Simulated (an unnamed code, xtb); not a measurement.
## Two structures of ClGaH3Si2

Structure I is a doublet given by its coordinates and structure II is a doublet given by its coordinates. Both are isolated molecules in the gas phase, relaxed with B3LYP-D3(BJ)/def2-SVP.

I (Å):

```xyz
7

Cl    1.2774    1.4248    0.0507
Ga    0.1687   -0.1103   -2.0307
Si   -0.5735   -0.5245    2.1944
Si   -0.8716    0.7403    0.1996
H     0.4775   -1.5761    2.0229
H    -0.1586    0.3630    3.3228
H    -1.8540   -1.2013    2.5697
```

Close contacts (Å): Cl1–Ga2 2.81, Cl1–Si4 2.26, Ga2–Si4 2.60, Si3–Si4 2.38, Si3–H5 1.50, Si3–H6 1.49, Si3–H7 1.50.

II (Å):

| atom | x (Å) | y (Å) | z (Å) |
| --- | --- | --- | --- |
| Cl | 0.1088 | 2.0914 | 2.0106 |
| Ga | 1.5628 | -0.1798 | 2.6470 |
| Si | -1.4489 | 0.6287 | 1.3586 |
| Si | 0.0891 | -0.9072 | 0.4706 |
| H | -1.7852 | 0.0539 | 2.7215 |
| H | 0.6699 | -0.3806 | -0.8067 |
| H | -0.4704 | -2.2716 | 0.2001 |

Close contacts (Å): Cl1–Ga2 2.77, Cl1–Si3 2.23, Ga2–Si4 2.73, Si3–Si4 2.35, Si3–H5 1.52, Si4–H6 1.50, Si4–H7 1.50.

Task: Which of the two would you expect CCSD(T)/def2-SVP electronic energies to favour?

Result: Structure I; the calculation gives E(II) − E(I) = +20.8 kJ/mol.

How the difference moves with the method:

```tsv
level	geometry	E(II) − E(I) (kJ/mol)	departure from the last row (kJ/mol)	job, with rough time for the two
B3LYP-D3(BJ)/def2-SVP	B3LYP-D3(BJ)/def2-SVP	+13.2	−7.6	optimisation, 3 min
HF/def2-SVP	B3LYP-D3(BJ)/def2-SVP	+37.2	+16.4	part of the CCSD(T) run
MP2/def2-SVP	B3LYP-D3(BJ)/def2-SVP	+23.6	+2.8	part of the CCSD(T) run
CCSD(T)/def2-SVP	B3LYP-D3(BJ)/def2-SVP	+20.8		single point, 56 s
```

None of the levels shown reverses the order. The largest departure from CCSD(T)/def2-SVP is that of HF/def2-SVP, 16.4 kJ/mol. Levels run at GFN2-xTB geometries aren't shown.

With harmonic frequencies from B3LYP-D3(BJ)/def2-SVP (ideal gas, rigid rotor, one conformer each, 298.15 K, 1 atm): on the last row, ΔE + ΔZPE = +17.8 kJ/mol. A mode under 50 cm⁻¹ makes harmonic enthalpies and free energies unreliable, so none is given.

Open shells are spin-unrestricted, with notable spin contamination under HF/def2-SVP, MP2/def2-SVP, CCSD(T)/def2-SVP. The correlated steps freeze 24 core orbitals; the filled d shell of Ga is correlated, in a basis made for valence electrons. Programs: unnamed code; the last row on 2 threads of Intel(R) Xeon(R) Platinum 8259CL CPU @ 2.50GHz (Skylake/Cascade Lake) on a shared host.
